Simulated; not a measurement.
Results of a calculation; reference values are marked as such.
Ionisation of neutral berkelium, [Rn] 5f9 7s2, to [Rn] 5f9 7s1 as the strength of local exchange is varied. Level of theory: Dirac Kohn-Sham, Slater X-alpha exchange (alpha = 2/3 is LDA exchange), no correlation, spin-unpolarised, spherical densities, finite nucleus; open shells are shared between the two j in proportion to 2j + 1; Fermi nuclear charge, rms radius 5.82 fm (estimated from 0.836 A^(1/3) + 0.57 fm) (a radial shooting solver on a logarithmic mesh with Libxc functionals).

alpha  E(Bk) (hartree)  exchange (hartree)  IE (eV)  -e of the level emptied (eV)  <r> of it (bohr)
0.667      -32173.1888           -502.5971    5.897                 3.298 (7s1/2)             4.044
0.699      -32197.3110           -527.1293    6.055                 3.440 (7s1/2)             4.010
0.829      -32295.5046           -627.1802    6.727                 4.053 (7s1/2)             3.874
0.854      -32314.4242           -646.4922    6.861                 4.178 (7s1/2)             3.849
0.889      -32340.9312           -673.5678    7.052                 4.354 (7s1/2)             3.814

NIST Atomic Spectra Database: 6.198 eV (measured). The Delta-SCF value meets it near alpha = 0.73. Spin polarisation and multiplet splitting are left out, so open shells lie too high by an amount that depends on their filling. Sharing an open shell by 2j + 1 raises it above the true ground level by a part of the spin-orbit splitting, which enters the differences from NIST.

Beside tabulated values, note that spin-unpolarised runs miss the spin-polarisation part of the exchange energy of open shells.

Timing: 10 timed runs behind this took 0.28 to 0.29 s of wall time each (median 0.28 s), on one thread (processor not recorded).
